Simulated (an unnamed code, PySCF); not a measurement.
This unnamed-code input computes a CCSD(T)/cc-pVDZ energy:

Unnamed-code input:
```yaml
crystal:
  periodic: [false, false, false]
  atoms:
    - {symbol: O, position_ang: [-1.70661122, 0.00559744, -0.04848578]}
    - {symbol: C, position_ang: [-0.62544763, -0.50963170, 0.24798148]}
    - {symbol: C, position_ang: [0.73169644, 0.18445807, -0.07625975]}
    - {symbol: O, position_ang: [1.85185944, 0.12879404, -0.01743342]}
    - {symbol: H, position_ang: [-1.79947861, 0.87590996, -0.50297673]}
basis:
  gaussian:
    orbitals: cc-pVDZ
total_charge: 1
magnetization: {spin_polarized: false}
correlation: {method: ccsd_t, electrons: outside_noble_gas}
```

### Question
Write an input for the same energy in PySCF and say what it gives.

### Answer

```python
from pyscf import gto, scf, mp, cc as ccmod

mol = gto.M(
    atom='''
    O    -1.70661122    0.00559744   -0.04848578
    C    -0.62544763   -0.50963170    0.24798148
    C     0.73169644    0.18445807   -0.07625975
    O     1.85185944    0.12879404   -0.01743342
    H    -1.79947861    0.87590996   -0.50297673
    ''',
    basis='cc-pvdz',
    charge=1,
    spin=0,
    verbose=4,
)

mf = scf.RHF(mol)
mf.conv_tol = 1e-10
mf.max_cycle = 100
mf.kernel()
mp2 = mp.MP2(mf, frozen=4).run()
cc = ccmod.CCSD(mf, frozen=4)
cc.max_cycle = 100
cc.kernel()
et = cc.ccsd_t()
print(f'E(CCSD(T)) = {cc.e_tot + et:.9f}')
```
It gives -226.27956 Eh, and the unnamed code -226.27956 Eh, a difference of 0.00 mEh.

It need not be the lowest isomer of its formula.
